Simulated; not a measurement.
All-electron atom: Cu in [Ar] 3d10 4s0.75 4d0.25 (fractional occupations, a model configuration).

Calculated with a radial shooting solver on a logarithmic mesh with Libxc functionals: scalar-relativistic Kohn-Sham, LDA (Slater exchange, VWN5 correlation), spin-unpolarised, spherical densities, point nucleus.

Energy parts (hartree):
total: -1652.22566
kinetic: 1676.09396
electron-nucleus: -3979.31603
Hartree: 715.87452
exchange-correlation: -64.87810

Orbitals (lengths in bohr, moments of r in powers of bohr; <r^-3> diverges for s and p1/2; r(max) is where P^2 peaks):
| orbital | occ. | eigenvalue (hartree) | <r> | r(max) | <r^-3> |
|---|---|---|---|---|---|
| 1s | 2 | -324.6818 | 0.05221 | 0.03417 | - |
| 2s | 2 | -39.02871 | 0.2357 | 0.1970 | - |
| 2p | 6 | -33.73818 | 0.2066 | 0.1582 | 705.0 |
| 3s | 2 | -4.25708 | 0.7135 | 0.6139 | - |
| 3p | 6 | -2.70952 | 0.7505 | 0.6193 | 89.99 |
| 3d | 10 | -0.25799 | 1.039 | 0.5999 | 7.557 |
| 4s | 0.75 | -0.23025 | 2.795 | 2.220 | - |
| 4d | 0.25 | -0.01027 | 23.43 | 22.12 | 0.0006303 |

The highest occupied level is 4d at -0.279 eV. Summed over all electrons, <r^2> = 177.3 bohr^2, which gives a Langevin (diamagnetic) susceptibility term of -140 x 10^-6 cm^3/mol. The density falls to 0.001 e/bohr^3 at r = 3.91 bohr.

The calculation behind this took 0.13 s on one thread (processor not recorded).
